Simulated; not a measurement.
Input file:

```yaml
crystal:
  periodic: [false, false, false]
  atoms:
    - { symbol: Sn, position_ang: [-0.2064, 0.0858, 0.0353] }
    - { symbol: F, position_ang: [1.6451, -1.3173, -0.1537] }
    - { symbol: O, position_ang: [0.2463, 0.6712, 1.823] }
    - { symbol: O, position_ang: [-1.2736, -1.5173, -0.0207] }
    - { symbol: O, position_ang: [-1.3584, 1.4647, -0.7336] }
    - { symbol: H, position_ang: [1.893, -0.3545, -0.8392] }
    - { symbol: H, position_ang: [1.614, 0.5136, -1.205] }
    - { symbol: H, position_ang: [0.4243, 1.6104, 1.8921] }
    - { symbol: H, position_ang: [-0.8022, -2.2917, 0.2956] }
    - { symbol: H, position_ang: [-2.1822, 1.1351, -1.0939] }
basis:
  gaussian: { orbitals: def2-SVP }
hamiltonian:
  xc: pbe
relax:
  f_tol: 0.15
  max_steps: 25
  restrain:
    - { distance: [0, 6], at: 1.7, k: 30.0 }
    - { distance: [5, 1], at: 0.88, k: 30.0 }
    - { distance: [0, 1], at: 3.26, k: 30.0 }
    - { distance: [5, 6], at: 1.92, k: 30.0 }
```

Launched with:

```bash
$ dft run input.yaml --threads 2 --pin off --max-ram 3072MiB --backend cpu --events-out ev --progress --plain --runs-dir out
```

Hardware: 2 threads of Arm Neoverse V1, on a shared host.

Q: Roughly how long does this run take, and how much memory?

A: 47 s, with a peak of 0.15 GiB, for 23 ionic steps.
